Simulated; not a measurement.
Values are calculated unless marked as measured or tabulated.
All-electron atom: Ra81+ in [He] 2s2 2p3.

Code: a radial shooting solver on a logarithmic mesh with Libxc functionals. Model: Dirac Kohn-Sham, exchange-only PBE, spin-unpolarised, spherical densities, finite nucleus; open shells fill j = l - 1/2 first; Fermi nuclear charge, rms radius 5.7211 fm.

Energy parts (eV):
total: -375793.25
kinetic: 488700.76
electron-nucleus: -876793.20
Hartree: 15877.90
exchange: -3578.71

Orbitals (lengths in bohr, moments of r in powers of bohr):
orbital  occ.  eigenvalue (eV)       <r^4>      <r^2>
1s1/2       2        -113512.6   2.450e-07  0.0002951
2s1/2       2        -27699.31  0.00003042   0.004168
2p1/2       2        -27260.94  0.00001714   0.002863
2p3/2       1        -23976.99  0.00002942   0.003913
3s1/2       0        -11638.98   0.0007697    0.02284
3p1/2       0        -11495.49   0.0006128    0.01993
3p3/2       0        -10550.60   0.0008693    0.02397

The highest occupied level is 2p3/2 at -23977 eV. The electron density at the nucleus is 4.274e+06 e/bohr^3. For comparison, the ionisation energy in NIST's Atomic Spectra Database is 24160 eV (theoretical). In exact Kohn-Sham theory the highest level is minus the ionisation energy, but local and semilocal functionals leave it too shallow, through self-interaction and a potential that decays too fast; potentials with the right tail come closer. Summed over all electrons, <r^2> = 0.01857 bohr^2, which gives a Langevin (diamagnetic) susceptibility term of -0.0147 x 10^-6 cm^3/mol. The density falls to 0.001 e/bohr^3 at r = 0.25 bohr.

Beside tabulated values, note that spin-unpolarised runs miss the spin-polarisation part of the exchange energy of open shells.

Run time: the calculation behind this took 0.03 s on one thread (processor not recorded).
